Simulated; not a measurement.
Reactions of CH₇NOSi₂, SMILES `C=N[SiH2]O[SiH3]`.

Gas-phase electronic energies from the program, PBE0-D4/def2-TZVP geometries. CCSD(T)/CBS adds triple-zeta CCSD(T) − MP2 to the extrapolated MP2 energy (def2 sets, frozen cores). This one scheme is used for every species. For As, Br, Ge outer-core shells are correlated without core-valence functions, which leaves a few kJ/mol of doubt a bond. Scalar relativity is left out up to krypton. One conformer a species, not always the lowest.

(1) Order these by ΔE at CCSD(T)/CBS, lowest first. (Estimate.)
A. `C=N[SiH2]O[SiH3]` + HBr → `[SiH3]O[SiH2]Br` + `C=N`
B. `C=N[SiH2]O[SiH3]` + `[SH][Al]([SH])[Cl]` → `C=N[SiH2]Cl` + `[SiH3][O][Al]([SH])[SH]`
C. `C=N[SiH2]O[SiH3]` + `ClB(Br)Br` → `C=N[SiH2]Br` + `[SiH3]OB(Cl)Br`
D. `C=N[SiH2]O[SiH3]` + `N=CC=O` → `O=C[SiH2]O[SiH3]` + `C=NC=N`
E. `C=N[SiH2]O[SiH3]` + `B[AsH2]` → `B[SiH2]N=C` + `[SiH3]O[AsH2]`
F. `C=N[SiH2]O[SiH3]` + `[SiH3]N[SiH2]Cl` → `[SiH3]N[SiH2]O[SiH3]` + `C=N[SiH2]Cl`
G. `C=N[SiH2]O[SiH3]` + `[SiH3][AlH][GeH3]` → `C=N[SiH2][AlH][SiH3]` + `[SiH3][O][GeH3]`
H. `C=N[SiH2]O[SiH3]` + GeH₄ → `C=N[SiH2][GeH3]` + `O[SiH3]`

Largest T1 diagnostic: 0.015, for `N=CC=O`.

Answers

(1) A (-13.1 kcal/mol), C (-10.3 kcal/mol), F (-1.2 kcal/mol), B (+3.9 kcal/mol), D (+16.9 kcal/mol), H (+26.0 kcal/mol), G (+28.2 kcal/mol), E (+48.4 kcal/mol).

Wall times of runs on species here: PBE0-D4/def2-TZVP vibrational analysis (20 runs), 3.5 s to 7.1 min each. They ran on 2 to 4 threads of various AMD EPYC, Arm Neoverse and Intel Xeon processors (where recorded), plus one NVIDIA H100 GPU for one of the runs. Some shared hosts and GPUs; development build.
